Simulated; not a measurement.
No50+, 52 electrons, occupied as [Kr] 4d10 4f6. All-electron calculation, Dirac Kohn-Sham, PBEsol, spin-unpolarised, spherical densities, point nucleus; open shells fill j = l - 1/2 first. Program: a radial shooting solver on a logarithmic mesh with Libxc functionals.

Normalised radial functions P(r) = r R(r) (large component), r in bohr:

```
   r/bohr * 4d5/2, o 4f5/2, + 4f7/2 (the largest magnitude, 2.07, reaches the edge; | marks zero, & curves that meet)
 0.001535                             &
 0.001983                             &
 0.002562                             &
 0.003283                             &
  0.00424                             &
 0.005477                             &
 0.007019                             &
 0.009067                             &
  0.01171                             &*
  0.01501                             &*
  0.01939                             & *
  0.02504                             &   *
  0.03209                             |&    *
  0.04146                             |&        *
  0.05355                             |  &          *
  0.06862                             |    &           *
  0.08864                             |        &       *
   0.1136                             |          *  +o
   0.1467                            *|                    &
   0.1895             *               |                         &
   0.2429   *                         |                          &
   0.3138   *                         |                     o+
   0.4053            *                |             &
   0.5194                     *       |     o+
   0.6709                           * | &
   0.8667                             &
    1.111                             &
    1.435                             &
```

4d5/2: eigenvalue -3083.9 eV, 1 radial node at r = 0.144 bohr, <r> = 0.287 bohr, 90 % of the charge inside 0.419 bohr. 4f5/2: eigenvalue -2714.7 eV, 0 radial nodes, <r> = 0.261 bohr, 90 % of the charge inside 0.390 bohr. 4f7/2 (empty): eigenvalue -2687.8 eV, 0 radial nodes, <r> = 0.265 bohr, 90 % of the charge inside 0.395 bohr.

The run behind this took 0.15 s of wall time on one thread (processor not recorded).
